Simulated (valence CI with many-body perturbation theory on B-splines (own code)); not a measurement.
Values are calculated unless marked as measured or tabulated.
Rn LXXIV: what the settings do

Method: relativistic CI+MBPT: three valence electrons over a frozen Dirac-Fock core [Ne], radial functions for each j: 6 s, 6 p, 5 d, 3 f, 1 g, with the one-electron correlation potential Σ1 (screened to all orders), the two-electron term Σ2, the three-electron term Σ3, Breit, model QED; selected single and double excitations, second order for the rest, scaled by the run's own slope (own B-spline code, finite nucleus).

The last digits are not significant, and no measured levels were compared; by estimate large intervals hold to a few tenths of a per cent, small ones and those within an open d or f shell to about a per cent.

The reference run has the lowest level (3s^2 3p1/2) J=1/2 and an ionisation energy of 9781.30 eV. Its largest variational space holds 2829 state functions.

Levels are named by their leading jj configuration (3d3/2^4 stands for four electrons in 3d with j = 3/2), which in mixed levels can hold well under half, so a name can repeat and another be missing. Letters in brackets count levels of one name in rising energy.

Changed runs:
A. averaging of valence orbitals over low configurations on → off
B. scale of Σ1 1 → 0.9
C. scale of Σ1 1 → 0
D. scale of Σ2 1 → 3 (bad on purpose)

Excitation energies of the reference run in cm⁻¹, and shifts in cm⁻¹:

| Level | Reference | A | B | C | D |
| --- | --- | --- | --- | --- | --- |
| (3s 3p1/2^2) J=1/2 | 1739430 | +35 | +263 | +2624 | -1626 |
| (3s^2 3p3/2) J=3/2 | 6074900 | +2.2 | -234 | -2338 | +2236 |
| (3s 3p1/2 3p3/2) J=3/2 [a] | 7505130 | +42 | +27 | +270 | +5660 |
| (3s 3p1/2 3p3/2) J=5/2 | 7688020 | +37 | +25 | +250 | +2778 |
| (3s 3p1/2 3p3/2) J=3/2 [b] | 7870740 | +47 | +23 | +230 | +61 |
| (3s 3p1/2 3p3/2) J=1/2 | 7986250 | +35 | +26 | +259 | -6093 |
| (3s^2 3d3/2) J=3/2 | 8383860 | +68 | +11 | +110 | -10407 |
| (3s 3p1/2 3d3/2) J=3/2 [a] | 9526130 | +92 | +273 | +2726 | +1839 |
| (3s^2 3d5/2) J=5/2 | 9599830 | +84 | -180 | -1801 | -5398 |
| (3p1/2^2 3p3/2) J=3/2 | 9665640 | +81 | +276 | +2756 | -3575 |
| (3s 3p1/2 3d3/2) J=5/2 | 9741830 | +105 | +268 | +2684 | -1066 |
| (3s 3p1/2 3d3/2) J=1/2 | 10010100 | +124 | +268 | +2679 | -8366 |
| Ionisation energy (eV) | 9781.30 | +0.00053 | -0.13 | -1.31 | +0.018 |

Time and hardware: 5 timed runs behind this needed 7 to 9.3 s of wall time each (median 7.4 s), on one thread of Arm Neoverse V2. The hosts were shared, so the times are rough.
